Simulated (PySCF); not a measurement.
As₂Ga₂H₈, neutral, multiplicity 1. Atoms are numbered in the order given.

```xyz
12

Ga    -0.7841    -1.0329     0.0447
Ga     0.7841     1.0329     0.0447
As     0.2209    -3.2260    -0.0981
H     -0.3014    -3.5764     1.2922
H      1.5442    -2.7213     0.4655
H      0.0000     0.0000     1.2192
H     -2.2971    -0.6679     0.0484
As    -0.2209     3.2260    -0.0981
H      0.3014     3.5764     1.2922
H     -1.5442     2.7213     0.4655
H      2.2971     0.6679     0.0484
H      0.0000     0.0000    -1.1303
```

Coordinates come from a r2SCAN-D4/def2-SVP optimisation. The isomer is the one that the SMILES or the coordinates give; other isomers of the formula were not compared.

Calculation: PySCF with B3LYP/pcSseg-1.

GIAO shieldings, no solvent; atoms listed in one row are averaged. δ = σ(ref) − σ: ⁷⁵As against AsH3 (σ = 1863.6 ppm); ¹H against TMS (σ = 31.68 ppm), references at their B3LYP-D3(BJ)/def2-TZVP geometries, non-relativistic.

Computed chemical shifts:
| nucleus | atoms | count | δ (ppm) |
|---|---|---|---|
| ⁷⁵As | As3, As8 | 2 | -58.6 |
| ¹H | H7, H11 | 2 | 5.37 |
| ¹H | H6 | 1 | 3.75 |
| ¹H | H12 | 1 | 2.97 |
| ¹H | H10, H5 | 2 | 2.04 |
| ¹H | H9, H4 | 2 | 1.90 |
